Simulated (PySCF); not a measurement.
Cl2FHSSi. Atoms are numbered in the order given.

```xyz
6

F     -0.4665     0.4635     1.7461
Si    -0.0644     0.0608     0.2361
S      1.7746    -0.9888     0.1744
Cl    -1.5068    -1.1884    -0.4971
Cl    -0.0102     1.8183    -0.8192
H      2.4961     0.0896     0.5654
```
Charge 0, spin multiplicity 1.

Coordinates come from a B3LYP-D3(BJ)/def2-SVP optimisation. The structure was generated by enumeration, and PubChem lists no compound with its InChIKey, so it may never have been made. One conformer was computed; it need not be the lowest.

All values below come from PBE/def2-TZVP run with PySCF.

ESP charges are fitted to the potential on shells at 1.4 to 2.0 van der Waals radii. Atomic charges (e):

```tsv
atom	meta-Löwdin	ESP fit	Mulliken	IAO
F1	-0.46	-0.09	-0.24	-0.50
Si2	1.07	-0.01	0.63	…
S3	-0.25	-0.14	-0.23	…
Cl4	-0.24	0.04	-0.16	-0.27
Cl5	-0.25	-0.02	-0.17	-0.27
H6	0.13	0.21	0.18	…
```

Task: What belongs in the gaps? (Estimate from the structure and the level; the computed values follow.)

Result: 
- Si2, IAO: 1.18
- S3, IAO: -0.27
- H6, IAO: 0.12

Computed Mayer and Wiberg (Löwdin basis) orders of the bonds:
```json
[
 {"bond": "F1–Si2", "Mayer": "1.17", "Wiberg": "1.75"},
 {"bond": "Si2–S3", "Mayer": "1.23", "Wiberg": "1.70"},
 {"bond": "Si2–Cl4", "Mayer": "1.22", "Wiberg": "1.89"},
 {"bond": "Si2–Cl5", "Mayer": "1.22", "Wiberg": "1.87"},
 {"bond": "S3–H6", "Mayer": "0.92", "Wiberg": "0.99"}
]
```
